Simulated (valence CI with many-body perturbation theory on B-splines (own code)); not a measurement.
## Level structure of Hs94+

Level of theory: relativistic CI+MBPT: four valence electrons over a frozen Dirac-Fock core [Ne], a basis of 11 s, 11 p, 10 d, 8 f, 5 g, 2 h functions for each j, with the one-electron correlation potential Σ1, the two-electron term Σ2, the three-electron term Σ3, Breit, model QED; selected CI, second order for the rest, scaled by the run's own slope (own B-spline code, finite nucleus).

The last digits are not significant, and no measured levels were compared; by estimate large intervals hold to a few tenths of a per cent, small ones and those within an open d or f shell to about a per cent. Among the levels kept, up to 690 cm⁻¹ of a level comes from second order outside the variational space, and about a tenth of that is noise between levels of different J, which matters for small intervals.

Levels 136 to 179 of 179, with energies above the lowest level, (3s^2 3p1/2^2) J=0. "Leading %" is the weight of the configuration and term that name the level; weights of strongly mixed levels are sums over their largest components and can fall short. In the jj column 3d3/2^4 stands for four electrons in 3d with j = 3/2. Lifetimes count E1, E2, E3, M1 and M2 decay at the calculated energies, and are blank where another channel may lead or the interval is too uncertain; long ones can be off by a factor of two.

```tsv
No.	Configuration	Term	J	E (Ry)	Leading %	Lifetime	Leading jj	g
136	3s2 3p 4p	3D	1	601.33	74	6.90 fs	3s^2 3p1/2 4p1/2 (100 %)	0.631
137	3s2 3p 4p	3P	0	603.84	67	6.98 fs	3s^2 3p1/2 4p1/2 (100 %)	
138	3p3 3d	3F°	2	610.12	35	8.96 fs	3p1/2 3p3/2^2 3d3/2 (78 %)	1.006
139	3p3 3d	5D°	1	610.80	38	7.71 fs	3p1/2 3p3/2^2 3d3/2 (86 %)	1.018
140	3p3 3d	5D°	0	611.36	46	8.37 fs	3p1/2 3p3/2^2 3d3/2 (84 %)	
141	3p3 3d	3F°	3	611.94	32	6.58 fs	3p1/2 3p3/2^2 3d3/2 (92 %)	1.025
142	3p3 3d	3G°	4	611.95	40	7.84 fs	3p1/2 3p3/2^2 3d3/2 (80 %)	1.035
143	3s 3p 3d2	5D°	1	613.44	26	6.00 fs	3s 3p3/2 3d3/2^2 (70 %)	1.116
144	3p3 3d	5D°	2	613.47	17	6.56 fs	3s 3p3/2 3d3/2^2 (54 %)	1.152
145	3s 3p 3d2	5F°	3	614.16	13	7.92 fs	3s 3p3/2 3d3/2^2 (59 %)	1.130
146	3p3 3d	3F°	2	614.52	61	6.20 fs	3p1/2 3p3/2^2 3d3/2 (88 %)	0.785
147	3s 3p2 4s	5P	1	615.07	39	2.59 fs	3s 3p1/2^2 4s (100 %)	1.980
148	3s 3p 3d2	5D°	0	615.23	61	4.66 fs	3s 3p3/2 3d3/2^2 (84 %)	
149	3s 3p 3d2	5G°	3	616.18	13	4.42 fs	3s 3p3/2 3d3/2^2 (63 %)	1.033
150	3s 3p 3d2	3F°	4	616.50	23	5.13 fs	3s 3p3/2 3d3/2^2 (80 %)	1.112
151	3p3 3d	3P°	1	616.80	16	5.40 fs	3p1/2 3p3/2^2 3d3/2 (63 %)	1.069
152	3s 3p 3d2	5F°	2	616.92	12	5.31 fs	3s 3p3/2 3d3/2^2 (65 %)	1.184
153	3s 3p2 4s	3P	0	617.11	67	2.62 fs	3s 3p1/2^2 4s (100 %)	
154	3p3 3d	3D°	1	618.06	17	3.84 fs	3p1/2 3p3/2^2 3d3/2 (66 %)	1.099
155	3s 3p2 3d	5F	5	618.37	65	34.7 fs	3s 3p3/2^2 3d5/2 (100 %)	1.299
156	3s 3p2 3d	3F	4	618.81	50	29.0 fs	3s 3p3/2^2 3d5/2 (100 %)	1.306
157	3s 3p 3d2	3P°	2	619.70	23	3.91 fs	3s 3p3/2 3d3/2^2 (66 %)	1.379
158	3s 3p 3d2	3F°	2	620.94	33	2.95 fs	3s 3p3/2 3d3/2^2 (81 %)	0.908
159	3s 3p 3d2	3D°	1	620.98	22	3.15 fs	3s 3p3/2 3d3/2^2 (73 %)	0.830
160	3s 3p 3d2	3G°	3	621.59	28	2.81 fs	3s 3p3/2 3d3/2^2 (70 %)	0.987
161	3s 3p2 3d	3P	0	621.67	70	29.4 fs	3s 3p3/2^2 3d5/2 (99 %)	
162	3s 3p2 3d	3P	1	622.40	44	15.7 fs	3s 3p3/2^2 3d5/2 (99 %)	1.465
163	3s 3p2 3d	3D	3	622.56	41	19.3 fs	3s 3p3/2^2 3d5/2 (99 %)	1.227
164	3s 3p2 3d	3P	2	624.44	35	23.0 fs	3s 3p3/2^2 3d5/2 (99 %)	1.316
165	3s 3p2 3d	3D	3	624.53	73	9.22 fs	3s 3p3/2^2 3d5/2 (100 %)	1.279
166	3s 3p 3d2	1P°	1	624.89	16	2.67 fs	3s 3p3/2 3d3/2^2 (74 %)	1.048
167	3s 3p2 3d	3F	4	625.09	60	5.47 fs	3s 3p3/2^2 3d5/2 (100 %)	1.160
168	3s 3p2 4p	3P°	0	625.10	54	6.80 fs	3s 3p1/2^2 4p1/2 (100 %)	
169	3s 3p2 4p	3P°	1	625.12	33	2.24 fs	3s 3p1/2^2 4p1/2 (100 %)	1.314
170	3s 3p2 3d	3D	3	626.06	50	6.42 fs	3s 3p3/2^2 3d5/2 (99 %)	1.246
171	3s 3p2 3d	1D	2	626.38	45	10.1 fs	3s 3p3/2^2 3d5/2 (99 %)	1.059
172	3s 3p2 3d	1P	1	627.77	36	6.03 fs	3s 3p3/2^2 3d5/2 (99 %)	1.024
173	3s 3p2 3d	1D	2	629.13	33	5.49 fs	3s 3p3/2^2 3d5/2 (99 %)	1.109
174	3p2 3d2	3F	2	636.19	24	10.2 fs	3p1/2 3p3/2 3d3/2^2 (95 %)	0.792
175	3p2 3d2	5F	1	636.88	50	9.38 fs	3p1/2 3p3/2 3d3/2^2 (98 %)	0.322
176	3p2 3d2	3G	3	637.39	34	8.87 fs	3p1/2 3p3/2 3d3/2^2 (99 %)	0.900
177	3p2 3d2	3H	4	637.65	38	9.29 fs	3p1/2 3p3/2 3d3/2^2 (99 %)	0.954
178	3p2 3d2	3D	2	641.01	11	8.02 fs	3p1/2 3p3/2 3d3/2^2 (75 %)	1.052
179	3p2 3d2	3D	1	641.03	17	5.81 fs	3p1/2 3p3/2 3d3/2^2 (74 %)	0.956
```

Where two levels of one J and parity lie close, their mixing, g and order are uncertain.

Run time: the calculation behind this needed 2.4 min (wall time) on one thread of Arm Neoverse V1. The host was shared with other jobs.
